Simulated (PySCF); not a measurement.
C₂H₈B₂GeN₂.
Bonds: C1–C2 (triple), C2–Ge3, Ge3–B4, B4–B5, B5–N6, B5–N7. Hydrogens: H8 on C1; H9, H10 on Ge3; H11 on B4; H12, H13 on N6; H14, H15 on N7.

Torsions of this conformer, `[CH:1]#[C:2][GeH2:3][BH:4][B:5]([NH2:6])[NH2:7]`: C2–Ge3–B4–B5 9°, Ge3–B4–B5–N6 -47°, H–N6–B5–B4 3°, H–N6–B5–B4 -179°, H–N7–B5–B4 -176°, H–N7–B5–B4 1°.

The closed-shell ground state was solved at several levels (PySCF, density fitting, gas phase). One conformer (not necessarily the lowest) at the GFN2-xTB geometry, without solvent, vibrations or thermal averaging. Relativistic effects, spin–orbit coupling among them, are left out although an element past zinc is present.

| level | basis functions | HOMO (eV) | LUMO (eV) | gap (eV) | dipole (D) |
| --- | --- | --- | --- | --- | --- |
| PBE0/def2-SVPD | 222 | -7.02 | -2.46 | 4.56 | 2.44 |
| B3LYP/pcJ-1 (pcSseg-1 on Ge) | 283 | -6.59 | -2.60 | 3.99 | 2.66 |

**Question.** Estimate the row for PBE0/pcSseg-1, a basis of 183 functions; the other rows only guide the guess.

**Answer.** HOMO -6.87 eV, LUMO -2.44 eV, gap 4.43 eV, dipole 2.60 D.

**Question.** Over all these levels, which gives the widest orbital gap and which the narrowest?

**Answer.** PBE0/def2-SVPD (global hybrid, 25 % exact exchange) has the widest, 4.56 eV, and B3LYP/pcJ-1 (pcSseg-1 on Ge) (global hybrid, 20 % exact exchange) the narrowest, 3.99 eV. Functional and basis both differ between the two, so the spread mixes both effects.

**Question.** How far do the dipole and the HOMO energy spread over the levels?

**Answer.** The dipole runs from 2.44 to 2.66 D (mean 2.57 D) and the HOMO from -7.02 to -6.59 eV.

Cost: 3 timed runs behind this (inputs of 15 atoms) took 40 s to 2.1 min of wall time each, on one thread of Arm Neoverse V1. For example: PBE0/pcSseg-1 NMR shielding, 40 s; TDDFT PBE0/def2-SVPD, 46 s. The times give a sense of scale, and aren't a controlled comparison. The hosts were shared with other jobs, which can slow a run.
